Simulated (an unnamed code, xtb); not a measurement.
One start relaxed at several levels (xtb for GFN2-xTB, else the unnamed code in def2-TZVP; the unnamed code runs unrestricted): [GeCl2]+ (intended: bonds Ge1–Cl2, Ge1–Cl3), all coordinates scaled by 1.25.

```xyz
3

Ge     0.3600     0.7631     0.8033
Cl    -1.7440     0.8683    -0.8881
Cl     1.3840    -1.6314     0.0848
```
Charge +1, spin multiplicity 2.

Bonds are judged by distance (1.2 times the sum of covalent radii, 1.32 for bridging hydrogen, 1.5 where pieces are held stiffly; atoms across a flat four-ring of two O, N, S or halogen bridges, and doubly bridged s-block atoms, are not joined).

The multiplicity alone is fixed; the levels may sit in different spatial states.

| level | first stationary point | lowering from it (kcal/mol) | final structure | point group | Cl–Ge bonds (Å) | lowest mode (cm⁻¹) | rough cost (core-s, shared machine) |
|---|---|---|---|---|---|---|---|
| GFN2-xTB | minimum | 0.0 | same bonds | C2v | 2.108 | 111 | - |
| PBE | minimum | 0.0 | same bonds | C2v | 2.105 | 122 | 80 |
| PBE0 | minimum | 0.0 | same bonds | C2v | [?] | [?] | 80 |

Estimate the withheld PBE0 entries.


- PBE0, Cl–Ge bonds (Å): 2.075
- PBE0, lowest mode (cm⁻¹): 134

GFN2-xTB: This xTB method has no spin polarisation; the multiplicity only sets the occupations.
PBE: At the end point <S²> = 0.75.
PBE0: At the end point <S²> = 0.76.
